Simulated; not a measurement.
Results of a calculation; reference values are marked as such.
Nd I, 60 electrons, occupied as [Kr] 4d10 4f5 5s2 5p5 6s2 (not the ground configuration). Code: a radial shooting solver on a logarithmic mesh with Libxc functionals. Model: Dirac Kohn-Sham, PBE, spin-unpolarised, spherical densities, finite nucleus; open shells are shared between the two j in proportion to 2j + 1; Fermi nuclear charge, rms radius 4.9123 fm.

Normalised radial functions P(r) = r R(r) (large component), r in bohr:

```
   r/bohr * 5s1/2, o 5p1/2, + 4f7/2 (the largest magnitude, 0.964, reaches the edge; | marks zero, & curves that meet)
  0.00391                             &  *
 0.004588                             &  *
 0.005342                             +o *
 0.006219                             +o  *
 0.007298                             +o  *
 0.008496                             +o  *
  0.00989                             +o  *
  0.01161                             + o *
  0.01351                             + o *
  0.01573                             + o *
  0.01846                             +  &
  0.02149                             + *o
  0.02502                             +*  o
  0.02936                             &    o
  0.03418                           * +    o
  0.03979                          *  +     o
  0.04669                        *    +     o
  0.05436                       *     +     o
  0.06328                      *      +    o
  0.07426                       *     |+  o
  0.08645                        *    |+o
   0.1006                          *  o+
   0.1181                          o  |*+
   0.1375                       o     |  +*
   0.1601                     o       |   +   *
   0.1878                     o       |     +   *
   0.2187                      o      |       +*
   0.2546                         o   |     *    +
   0.2987                             *o            +
   0.3478                       *     |     o          +
   0.4049                 *           |         o         +
   0.4751               *             |            o         +
   0.5531                *            |           o            +
   0.6439                      *      |      o                 +
   0.7556                             o  *                     +
   0.8797                    o        |            *          +
    1.024            o                |                    *+
    1.202       o                     |                   +     *
    1.399    o                        |                +         *
    1.629     o                       |              +        *
    1.911        o                    |           +      *
    2.225             o               |         +  *
     2.59                  o          |       &
     3.04                      o      |   * +
    3.539                         o   | *  +
     4.12                           o |*  +
    4.835                            o*  +
    5.628                             & +
    6.552                             & +
    7.689                             &+
    8.951                             &+
    10.42                             &+
    12.23                             &
    14.24                             &
```

5s1/2: eigenvalue -40.165 eV, 4 radial nodes at r = 0.0290, 0.115, 0.302, 0.720 bohr, <r> = 1.48 bohr, 90 % of the charge inside 2.14 bohr. 5p1/2: eigenvalue -24.130 eV, 3 radial nodes at r = 0.0981, 0.294, 0.749 bohr, <r> = 1.68 bohr, 90 % of the charge inside 2.46 bohr. 4f7/2: eigenvalue -0.320 eV, 0 radial nodes, <r> = 1.29 bohr, 90 % of the charge inside 2.36 bohr.

Run time: the run behind this needed 0.29 s of wall time on one thread (processor not recorded).
